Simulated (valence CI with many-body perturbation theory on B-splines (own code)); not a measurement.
The numbers below are computed, except where a source is named.
# Cn49+: magnetic and hyperfine properties of the levels

Method: valence CI with perturbative core correlation (CI+MBPT): three valence electrons over a frozen Dirac-Fock core [Kr] 4d10 4f14, radial functions for each j: 11 s, 11 p, 10 d, 8 f, 5 g, 2 h, with the one-electron correlation potential Σ1 (screened to all orders), the two-electron term Σ2, the three-electron term Σ3, Breit, model QED; selected single and double excitations, second order for the rest, scaled by the run's own slope (own B-spline code, finite nucleus).

The last digits are not significant, and no measured levels were compared; by estimate large intervals hold to a few tenths of a per cent, small ones and those within an open d or f shell to about a per cent. The list stops below the first excitations out of the core. The start configuration was taken from a lighter ion of the sequence.

A/g_I is the dipole constant over the nuclear g factor μ/I (μ in nuclear magnetons, uniformly magnetised nucleus), B/Q the quadrupole constant per barn. Both hold the static response of the core; the bare values leave it out. Large factors of s and p1/2 electrons are usually good to 5 to 10 %; those of open d and f shells near neutrality can be off by tens of per cent, and small factors of p3/2, d and f electrons come from cancelling terms and can be off by a factor of two or in sign, in half-filled shells by more. B is blank for J = 1/2, where it vanishes, and for nearly pure S terms. Energies count from the lowest level.

Levels are named by their leading jj configuration (3d3/2^4 stands for four electrons in 3d with j = 3/2), which in mixed levels can hold well under half, so a name can repeat and another be missing.

```tsv
Level	E (eV)	g	A/g_I (MHz)	A/g_I bare	B/Q (MHz/b)	B/Q bare
(5s^2 5p1/2) J=1/2	0.00	0.658	2690000	2600000		
(5s 5p1/2^2) J=1/2	113.16	2.054	6310000	6090000		
(5s^2 5p3/2) J=3/2	274.73	1.329	80800	75200	212000	203000
(5s 5p1/2 5p3/2) J=3/2	375.32	1.624	1130000	1090000	175000	168000
(5s 5p1/2 5p3/2) J=5/2	383.18	1.336	1850000	1780000	180000	172000
```

The run behind this took 71 s on one thread of Arm Neoverse V2. The host was shared, so the time is rough.
